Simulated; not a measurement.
The same substitution along the group B, Al, Ga, In.

Isolated molecules relaxed with PBE0-D4/def2-TZVP; ΔE leaves out vibrations. CCSD(T)/CBS is the MP2 limit (def2-TZVPP, def2-QZVPP) plus CCSD(T) − MP2 in def2-TZVPP, frozen cores. This one scheme is used for every species. Functionals use def2-TZVPP. B3LYP here is the variant with VWN-RPA as its local correlation; programs differ in this. def2 core potentials past Kr. For Ga, In outer-core shells are correlated without core-valence functions, which leaves a few kJ/mol of doubt a bond. Scalar relativity is left out up to krypton. One conformer a species, not always the lowest.

```tsv
reaction	B3LYP-D4 (eV)	PBE0-D4 (eV)
`COB(O)S` + `NCS` → `CSCN` + `OB(O)S`	-0.54	-0.60
`C[O][Al]([OH])[SH]` + `NCS` → `CSCN` + `[OH][Al]([OH])[SH]`	-0.69	-0.74
`C[O][Ga]([OH])[SH]` + `NCS` → `CSCN` + `[OH][Ga]([OH])[SH]`	-0.67	-0.73
`C[O][In]([OH])[SH]` + `NCS` → `CSCN` + `[OH][In]([OH])[SH]`	-0.72	-0.77
```

(1) Give the CCSD(T)/CBS values in the same order. (Estimate.)

Largest T1 diagnostic: 0.016, for `[OH][In]([OH])[SH]`.

Results:

(1) Computed: -0.58, -0.75, -0.73, -0.75 eV.

Wall times of runs on species here (7 to 11 atoms): PBE0-D4/def2-TZVPP single point (10 runs), 1.8 to 6.5 s each; PBE0-D4/def2-TZVP vibrational analysis (5 runs), 53 s to 3.2 min each. They ran on 2 to 4 threads of various AMD EPYC and Arm Neoverse processors (where recorded). Some hosts were shared, and the program was a development build.
